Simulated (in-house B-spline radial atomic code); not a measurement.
## Ionising the dubnium ion Db⁺ with different functionals

Computed with a B-spline radial code for spherical atoms: four-component Dirac-Coulomb Hamiltonian, Fermi nucleus of rms radius 5.95995 fm, spin-restricted, spherical fractional occupations for the functionals, and exact exchange of hybrids averaged over the configuration. The ionisation energy is the difference of two self-consistent energies, [Rn] 5f14 6d2 7s2 → [Rn] 5f14 6d2 7s1, without Breit or QED terms; ε is the level of the shell that loses the electron (mean over j).

| method | rung | ΔSCF (eV) | -ε(7s) (eV) |
| --- | --- | --- | --- |
| BHandHLYP | global hybrid | 16.33 | 14.68 |
| PBE0 | global hybrid | 16.66 | 14.08 |
| B97-1 | global hybrid | 16.63 | 13.87 |
| wB97X | range-separated hybrid | 16.61 | 16.16 |

**Question.** Among the functionals, which spreads more, the ΔSCF values or the orbital energies?

**Answer.** The orbital energies: ΔSCF values span about 0.33 eV and the orbital energies 2.29 eV; here energy differences depend much less on the functional than eigenvalues do.

**Question.** How do they compare with the NIST value?

**Answer.** NIST lists 14 eV ± 1.6 (tabulated theory, ground level to ground level). Errors run from +2.33 to +2.66 eV; all lie within about twice that uncertainty, so the table can't rank the methods.

Time and hardware: 4 timed runs behind this took 5.8 to 22 s of wall time each, on one thread (processor not recorded).
